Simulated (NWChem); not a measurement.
```csv
,SMILES,formula,geometry optimised at
A,[OH][Cd][O]C,CH4CdO2,PBE0/def2-SVP
B,[CH](=C)[AlH2],C2H5Al,PBE0/def2-SVP
C,C=[CH][InH2],C2H5In,PBE0/def2-SVP
D,BC=C,C2H5B,PBE0/def2-SVP
```

Question: Rank by static isotropic polarisability, lowest first, as NWChem gives it at CAM-B3LYP/def2-SVPD; def2 core potentials past Kr. Flexible species stand in one conformer each, which need not be the lowest.

Answer: D (41.8 bohr³), A (50.7 bohr³), B (54.6 bohr³), C (64.5 bohr³)
